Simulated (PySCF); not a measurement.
Species: C4H7O2S (charge -1).
SMILES with atom numbers: `[CH2:1]=[CH:2][CH2:3][CH2:4][S@@:5](=[O:6])[O-:7]` (hydrogens: H8, H9 on C1; H10 on C2; H11, H12 on C3; H13, H14 on C4)

A PySCF run (density fitting, gas phase, GFN2-xTB geometry) gave HOMO -2.15 eV, LUMO 5.44 eV.

**Question.** Which of these levels was it?
A. wB97X-D/IGLO-II
B. PBE0/pcSseg-1
C. PBE/pcSseg-1

**Answer.** A. It is wB97X-D/IGLO-II. All candidates on this geometry:

```
                                                                                     level and settings                    kind  basis functions  SCF cycles     E (Eh)  HOMO (eV)  LUMO (eV)
PBE/pcSseg-1, fitting basis def2-universal-jkfit, damping 0.3 at the start, DIIS from the seventh cycle                     GGA              161          27  -704.6782       0.82       2.87
                                                                                          PBE0/pcSseg-1           global hybrid              161          15  -704.7109      -0.37       3.73
                                                                          wB97X-D/IGLO-II, grid level 3  range-separated hybrid              209          15  -705.2204      -2.15       5.44
```

The nearest other candidate, by the summed differences of HOMO and LUMO, is PBE0/pcSseg-1: its HOMO differs by +1.78 eV and its LUMO by -1.71 eV. wB97X-D ran without the empirical dispersion term, which would shift the total energy alone. Cycle counts include a coarse-grid stage where the run had one. The HOMO energy is positive at PBE/pcSseg-1; such an orbital is held in place by the finite basis.

The values belong to the conformer `[CH2:1]=[CH:2][CH2:3][CH2:4][S@@:5](=[O:6])[O-:7]`: C1–C2–C3–C4 -112°, C2–C3–C4–S5 -169°, C3–C4–S5–O6 49°.

Wall times with 14 atoms in the input: PBE0/pcSseg-1 NMR shielding, 30 s; TDDFT wB97X-D/IGLO-II, 55 s; PBE/pcSseg-1 NMR shielding, 60 s. They ran on one thread of Intel Xeon at 2.7 GHz. Each time covers all that its run computed. The hosts were shared with other jobs, which can slow a run.
